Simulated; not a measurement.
Reactions of `[CH3][AlH][CH]1CC1`.

Calculated with an electronic-structure code (gas phase, PBE0-D4/def2-TZVP geometries, no zero-point term in ΔE). CBS: MP2 limit from def2 TZ/QZ plus the TZ coupled-cluster correction, frozen cores. This one scheme is used for every species. Functionals use def2-TZVPP. B3LYP here is the variant with VWN-RPA as its local correlation; programs differ in this. def2 core potentials past Kr. For Te outer-core shells are correlated without core-valence functions, which leaves a few kJ/mol of doubt a bond. One conformer a species, not always the lowest.

| reaction | r2SCAN-D4 (kcal/mol) | B2PLYP (kcal/mol) | PBE-D4 (kcal/mol) | B3LYP-D4 (kcal/mol) | CCSD(T)/CBS(def2) (kcal/mol) |
| --- | --- | --- | --- | --- | --- |
| `[CH3][AlH][CH]1CC1` + `BBCC` → `CC[BH][AlH][CH3]` + `BC1CC1` | 3.0 | 2.0 | 2.0 | 2.7 | 1.5 |
| `[CH3][AlH][CH]1CC1` → `CC/C=[CH]/[AlH2]` | 3.8 | 0.2 | 3.7 | -0.7 | 1.1 |
| `[CH3][AlH][CH]1CC1` → `C=[CH][Al]([CH3])[CH3]` | -14.5 | -17.1 | -13.5 | -17.7 | -16.4 |
| `[CH3][AlH][CH]1CC1` + `[SiH3][TeH]` → `[CH3][AlH][Te][SiH3]` + `C1CC1` | -31.2 | -30.5 | -30.8 | -30.2 | -31.3 |
| `[CH3][AlH][CH]1CC1` + `C[SiH2]O` → `[CH3][AlH][O][SiH2]C` + `C1CC1` | -39.5 | -40.7 | -36.5 | -40.4 | -39.0 |
| `[CH3][AlH][CH]1CC1` + `BO` → `B[O][AlH][CH3]` + `C1CC1` | -34.0 | -35.3 | -31.1 | -34.7 | -33.2 |

Largest T1 diagnostic: 0.014, for `BO`.

Wall-clock times of runs on species here (5 to 15 atoms): PBE0-D4/def2-TZVPP single point (13 runs), 0.65 to 5.5 s each; CCSD(T)/def2-TZVPP single point (13 runs), 2.5 s to 19 min each. They ran on 2 to 4 threads of various AMD EPYC, Arm Neoverse and Intel Xeon processors (where recorded). Some hosts were shared with other jobs. The program was a development build.
